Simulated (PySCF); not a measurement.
Spectra and structures to be paired. Level of theory: PySCF 2.14.0, density-fitted response routines, TDDFT PBE0/def2-SVPD, vertical, gas phase, core orbitals frozen in the response, def2 core potentials past Kr. Geometries: PBE0-D3(BJ)/def2-SVP; one conformer of each isolated species. Triplets are in the Tamm–Dancoff approximation. Atoms past krypton carry core potentials; spin–orbit coupling is left out. Ions are computed without counter-ions or solvent.

A. `C=[CH][W-](<-[C-]#[O+])(<-[C-]#[O+])(<-[C-]#[O+])(<-[C-]#[O+])<-[C-]#[O+]`
B. `C=C[C@](F)(Cl)C#CCC(F)(F)F`
C. `c1cnc2ccncc2c1`

Lowest singlet levels (six at most, fewer where fewer were computed) with oscillator strengths:

1. 4.10 eV (f 0.000); 4.29 eV (f 0.002); 4.47 eV (f 0.058); 4.86 eV (f 0.003); 5.03 eV (f 0.001); 5.22 eV (f 0.000)
2. 5.81 eV (f 0.043); 5.87 eV (f 0.068); 6.09 eV (f 0.009); 6.30 eV (f 0.052); 6.67 eV (f 0.016); 6.77 eV (f 0.070); T1 4.16 eV
3. 3.08 eV (f 0.000); 3.13 eV (f 0.002); 3.19 eV (f 0.008); 3.30 eV (f 0.001); 3.33 eV (f 0.013 summed over 2 states); 3.68 eV (f 0.001); T1 2.80 eV

Problem. Match each spectrum to its molecule.

Solution. 1 = C, 2 = B, 3 = A.
- A: S1 at 3.08 eV, HOMO→LUMO+2 (73%), HOMO-1→LUMO+1 (25%); for S1 the Löwdin share of tungsten is 37% in HOMO and at most 11% in LUMO+2; HOMO -2.07 and LUMO 2.31 eV.
- B: S1 at 5.81 eV, HOMO-1→LUMO (55%), HOMO→LUMO (27%); Löwdin shares by element: HOMO carbon 63% or more, chlorine 14% (atoms not listed hold the other 23%); LUMO carbon 46% or more, chlorine 24% (atoms not listed hold the other 29%); HOMO -8.17 and LUMO -1.29 eV.
- C: S1 at 4.10 eV, HOMO-1→LUMO (90%); Löwdin shares by element: HOMO carbon 61% or more (atoms not listed hold the other 39%); LUMO carbon 41% or more, nitrogen 13% or more (atoms not listed hold the other 46%); HOMO -7.29 and LUMO -2.05 eV; point group Cs, 2 of its 6 listed states under f = 0.0005.

Run times: 3 timed runs behind this (TDDFT PBE0/def2-SVPD; inputs of 16 to 17 atoms) needed 46 s to 3 min of wall time each, on 1 to 2 threads of various Arm Neoverse and Intel Xeon processors. The hosts were shared, so the times are rough.
